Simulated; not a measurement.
Gas-phase electronic energies from the program, PBE0-D4/def2-TZVP geometries. CCSD(T)/CBS is the MP2 limit (def2-TZVPP, def2-QZVPP) plus CCSD(T) − MP2 in def2-TZVPP, frozen cores. DFT in def2-TZVPP. For Br, Ga outer-core shells are correlated without core-valence functions, which leaves a few kJ/mol of doubt a bond. Scalar relativity is left out up to krypton. One conformer a species, not always the lowest.

Reaction (ligand exchange at the Si–O bond): `[OH][Ga]([Br])[O][SiH3]` + `OCS` → `[SiH3]OCS` + `[OH][Ga]([OH])[Br]`

| species | LDA (SPW92) energy (Eh) |
| --- | --- |
| `[OH][Ga]([Br])[O][SiH3]` | -4932.75179 |
| `OCS` | -511.68272 |
| `[SiH3]OCS` | -801.23813 |
| `[OH][Ga]([OH])[Br]` | -4643.19508 |

(1) Work out ΔE.

Largest T1 diagnostic among the species: 0.012.

Answers

(1) ΔE = (-801.23813) + (-4643.19508) − (-4932.75179) − (-511.68272) = 0.00130 Eh = +0.04 eV. CCSD(T)/CBS gives +0.12 eV.

In def2-TZVPP, CCSD(T) changes the Hartree–Fock value by −0.06 eV (the triples alone add −0.01 eV) and MP2 changes it by −0.07 eV. Leaving LDA and LC-ωPBE aside and taking each functional with its dispersion term where it has one, the values, not all of them listed here, spread over 0.11 eV, from revPBE-D4 to BHLYP-D4.

Wall times of runs on species here: PBE0-D4/def2-TZVP vibrational analysis (4 runs), 27 to 97 s each. They ran on 2 to 4 threads of various AMD EPYC and Intel Xeon processors, plus one NVIDIA H100 GPU for one of the runs. Shared hosts and GPUs; development build.
